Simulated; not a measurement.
A nudged elastic band was laid between two geometries of CH7ClN2Si (12 atoms, charge 0, multiplicity 1).

Theory: RKS PBE0-D4/def2-SVP.

```json
{
  "movable images": "9",
  "climbing image": "yes",
  "spring": "5.0 eV/Å²",
  "optimiser": "quadratic models (default)",
  "start path": "through a guess of the saddle point",
  "force threshold": "0.05 eV/Å",
  "iteration limit": "60",
  "end points": "relaxed"
}
```

Image 0:

```xyz
12
Properties=species:S:1:pos:R:3
Si 0.075 0.467 0.820
N 1.398 -0.130 1.730
N 0.097 -0.318 -0.698
C -1.007 -0.409 -1.623
H 1.010 -0.464 -1.116
H -1.312 0.311 1.342
Cl 0.393 2.532 0.794
H 1.840 0.451 2.431
H 1.488 -1.119 1.931
H -1.041 -1.395 -2.118
H -1.957 -0.290 -1.081
H -0.985 0.364 -2.413
```

Image 10:

```xyz
12
Properties=species:S:1:pos:R:3
Si -0.318 0.480 0.794
N 1.411 -0.319 1.320
N -0.603 -0.254 -0.572
C -1.130 -0.286 -1.880
H 1.434 -1.205 0.808
H -1.031 0.238 2.084
Cl 0.373 2.477 1.000
H 2.170 0.275 0.978
H 1.550 -0.485 2.319
H -0.598 -1.020 -2.519
H -2.198 -0.581 -1.917
H -1.061 0.682 -2.415
```

**Question.** What changes between the two ends?

**Answer.** Bonds broken: N3–H5. Bonds formed: N2–H5.

**Question.** What energy profile does the band end with?

**Answer.** The run converged. The highest image is number 5 of 0 to 10, 2.08 eV above the first end and 0.12 eV above the last; the last end lies 1.96 eV above the first. A structure lower than the last end lies on the path between it and the top, so the climb from that side starts below the end, which may itself be a saddle point or a shallow side well. A vibrational analysis at the climbing image gives one clearly imaginary mode, 984i cm⁻¹: a first-order saddle point. The orbitals stay closed-shell, which can raise the energy where a bond breaks towards radicals; this wasn't checked here.

| image | path coordinate (Å) | energy (eV) | N3–H5 (Å) | N2–H5 (Å) |
| --- | --- | --- | --- | --- |
| 0 | 0.00 | 0.00 | 1.02 | 2.89 |
| 1 | 0.56 | 0.02 | 1.02 | 2.80 |
| 2 | 1.12 | 0.09 | 1.02 | 2.66 |
| 3 | 1.68 | 0.25 | 1.02 | 2.39 |
| 4 | 2.24 | 0.90 | 1.07 | 1.79 |
| 5 | 2.80 | 2.08 | 1.52 | 1.18 |
| 6 | 3.42 | 1.96 | 2.14 | 1.04 |
| 7 | 4.05 | 1.96 | 2.39 | 1.03 |
| 8 | 4.67 | 1.95 | 2.35 | 1.03 |
| 9 | 5.29 | 1.95 | 2.41 | 1.03 |
| 10 | 5.92 | 1.96 | 2.64 | 1.02 |

**Question.** What is the geometry of the highest image?

**Answer.** 
```xyz
12
Properties=species:S:1:pos:R:3:forces:R:3
Si -0.254 0.599 0.856 0.00 0.00 0.00
N 1.336 -0.297 1.281 0.00 -0.01 0.00
N -0.208 -0.261 -0.543 0.01 -0.01 0.02
C -0.956 -0.381 -1.752 -0.01 0.00 -0.02
H 1.053 -0.662 0.198 -0.01 0.00 -0.01
H -1.222 0.422 1.975 0.00 0.00 0.00
Cl 0.258 2.628 0.966 0.00 0.01 0.00
H 2.184 0.263 1.368 0.00 0.00 0.00
H 1.317 -1.019 2.000 0.00 0.00 0.00
H -0.721 -1.335 -2.259 0.00 0.00 0.00
H -2.053 -0.376 -1.604 -0.01 0.00 0.00
H -0.734 0.419 -2.486 0.00 0.00 0.00
```

The run took 6.2 min on 2 threads of Arm Neoverse V2, on a shared host, peak memory 0.26 GiB.
